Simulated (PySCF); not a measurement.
C₇H₅FO.
Cartesian coordinates in Å at the GFN2-xTB level; atoms count from 1:
```
atom  x, y, z in Å
O1     3.1595    0.2899   -0.4437
C2     2.2969   -0.5044   -0.1720
C3     0.8647   -0.1955   -0.0644
C4     0.4209    1.1101   -0.2854
C5    -0.9199    1.4195   -0.1894
C6    -1.8109    0.4074    0.1309
F7    -3.1192    0.6994    0.2274
C8    -1.3998   -0.8971    0.3553
C9    -0.0552   -1.1939    0.2560
H10    2.5384   -1.5686    0.0226
H11    1.1501    1.8670   -0.5319
H12   -1.2848    2.4205   -0.3562
H13   -2.1304   -1.6514    0.6013
H14    0.2891   -2.2033    0.4272
```

Level of theory: TDDFT CAM-B3LYP/def2-SVPD, vertical, gas phase, core orbitals frozen in the response in PySCF 2.14.0, density-fitted response routines.

Each state is given a Gaussian of 0.25 eV full width at half maximum, with ε(max) = 2.175×10⁸ f / Δν̃ (Δν̃ the width in cm⁻¹). The width is an assumption, not a result. The curve ends short of the highest state used, and states not computed would add to its high-energy end.

(E (eV), ε (L mol⁻¹ cm⁻¹)): (3.56, 0), (3.64, 1), (3.71, 3), (3.79, 10), (3.87, 20), (3.95, 23), (4.03, 15), (4.10, 7), (4.18, 2), (4.26, 0), (4.34, 0), (4.42, 0), (4.50, 0), (4.57, 0), (4.65, 0), (4.73, 0), (4.81, 2), (4.89, 20), (4.97, 130), (5.04, 544), (5.12, 2559), (5.20, 9329), (5.28, 21622), (5.36, 29308), (5.44, 22691), (5.51, 11403), (5.59, 3051), (5.67, 463), (5.75, 40), (5.83, 2), (5.91, 0), (5.98, 0), (6.06, 8), (6.14, 132), (6.22, 1193), (6.30, 6086), (6.37, 15898), (6.45, 27992), (6.53, 28209), (6.61, 18395), (6.69, 17416), (6.77, 33851), (6.84, 48835), (6.92, 44737)

Question: Where are the band maxima, and which computed states make them?

Answer: 315 nm (3.93 eV), ε about 24, made up of S1 (100%); 231 nm (5.36 eV), ε about 29000, made up of S3 (100%); 191 nm (6.49 eV), ε about 30000, made up of S4 (100%); 181 nm (6.87 eV), ε about 50000, made up of S6 (100%) (ε in L mol⁻¹ cm⁻¹; maxima over ε = 5, shares over 10%). The states used: S1 3.93 eV (f 0.0002); S2 5.16 eV (f 0.0049); S3 5.36 eV (f 0.271); S4 6.49 eV (f 0.278); S5 6.51 eV (f 0.0001); S6 6.87 eV (f 0.468); S7 7.26 eV (f 0.0000); S8 7.52 eV (f 0.0021).

Question: On this curve, what absorbance would a 10⁻⁴ mol/L sample give at 308 nm over a 1 cm path?

Answer: 308 nm is 4.025 eV, where ε is about 16 L mol⁻¹ cm⁻¹, so A = ε c l ≈ 0.0016 (Beer–Lambert, with the gas-phase spectrum and the assumed width).

Question: What would ε be at 6.87 eV, the highest of these maxima, with half the width (0.125 eV)?

Answer: About 101000 L mol⁻¹ cm⁻¹ against 50500, a factor of about 2.00; a lone state at its own centre would give exactly 2.

Question: Coming from long wavelengths, where does ε first pass 100 L mol⁻¹ cm⁻¹?

Answer: At about 250 nm (4.96 eV), 1.03 eV above S1.

One conformer stands for the species.

The TDDFT CAM-B3LYP/def2-SVPD run behind this (14 atoms in its input) took 44 s of wall time on one thread (processor not recorded).
